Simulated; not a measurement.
Species: No. Configuration: [Rn] 5f14 7s1 7p1 (not the ground configuration).

Calculated with a radial shooting solver on a logarithmic mesh with Libxc functionals: Dirac Kohn-Sham, BLYP, spin-unpolarised, spherical densities, point nucleus; open shells fill j = l - 1/2 first.

Energy parts (eV):
total: -1001746.06
kinetic: 1320871.27
electron-nucleus: -2674429.01
Hartree: 367749.47
exchange-correlation: -15937.78

Orbitals (lengths in bohr, moments of r in powers of bohr; r(max) is where P^2 peaks):
| orbital | occ. | eigenvalue (eV) | <r> | r(max) | <r^4> | <r^2> |
|---|---|---|---|---|---|---|
| 1s1/2 | 2 | -150011.9 | 0.01157 | 0.006594 | 1.095e-07 | 0.0001915 |
| 2s1/2 | 2 | -29179.99 | 0.04770 | 0.04101 | 0.00001404 | 0.002774 |
| 2p1/2 | 2 | -28205.00 | 0.03802 | 0.02829 | 7.766e-06 | 0.001864 |
| 2p3/2 | 4 | -21703.66 | 0.04974 | 0.03864 | 0.00001798 | 0.003019 |
| 3s1/2 | 2 | -7594.211 | 0.1251 | 0.1167 | 0.0005000 | 0.01808 |
| 3p1/2 | 2 | -7155.629 | 0.1168 | 0.1073 | 0.0004165 | 0.01608 |
| 3p3/2 | 4 | -5617.212 | 0.1377 | 0.1276 | 0.0007649 | 0.02210 |
| 3d3/2 | 4 | -4961.235 | 0.1180 | 0.09729 | 0.0004708 | 0.01636 |
| 3d5/2 | 6 | -4671.207 | 0.1240 | 0.1025 | 0.0005551 | 0.01792 |
| 4s1/2 | 2 | -2042.961 | 0.2695 | 0.2587 | 0.009674 | 0.08223 |
| 4p1/2 | 2 | -1840.466 | 0.2665 | 0.2539 | 0.009616 | 0.08105 |
| 4p3/2 | 4 | -1419.112 | 0.3061 | 0.2920 | 0.01642 | 0.1064 |
| 4d3/2 | 4 | -1109.655 | 0.2992 | 0.2784 | 0.01623 | 0.1031 |
| 4d5/2 | 6 | -1035.975 | 0.3103 | 0.2888 | 0.01864 | 0.1107 |
| 4f5/2 | 6 | -628.1117 | 0.2921 | 0.2400 | 0.01691 | 0.09904 |
| 4f7/2 | 8 | -607.4027 | 0.2974 | 0.2444 | 0.01804 | 0.1025 |
| 5s1/2 | 2 | -472.3763 | 0.5452 | 0.5240 | 0.1545 | 0.3327 |
| 5p1/2 | 2 | -388.2121 | 0.5609 | 0.5341 | 0.1775 | 0.3537 |
| 5p3/2 | 4 | -277.1235 | 0.6438 | 0.6094 | 0.3086 | 0.4656 |
| 5d3/2 | 4 | -156.6320 | 0.7007 | 0.6422 | 0.4675 | 0.5580 |
| 5d5/2 | 6 | -140.3901 | 0.7289 | 0.6655 | 0.5495 | 0.6039 |
| 5f5/2 | 6 | -8.0901 | 1.039 | 0.7778 | 4.381 | 1.345 |
| 5f7/2 | 8 | -5.7592 | 1.087 | 0.7953 | 5.887 | 1.494 |
| 6s1/2 | 2 | -64.8263 | 1.207 | 1.097 | 3.869 | 1.631 |
| 6p1/2 | 2 | -39.8497 | 1.348 | 1.188 | 6.418 | 2.053 |
| 6p3/2 | 4 | -23.3326 | 1.654 | 1.419 | 15.18 | 3.107 |
| 7s1/2 | 1 | -4.9420 | 3.631 | 3.022 | 365.6 | 15.04 |
| 7p1/2 | 1 | -1.8032 | 5.074 | 4.037 | 1581 | 29.98 |
| 7p3/2 | 0 | -1.0788 | 6.438 | 5.146 | 4113 | 48.29 |

The highest occupied level is 7p1/2 at -1.803 eV. The density falls to 0.001 e/bohr^3 at r = 5.09 bohr.

Time and hardware: the run behind this took 0.29 s of wall time on one thread (processor not recorded).
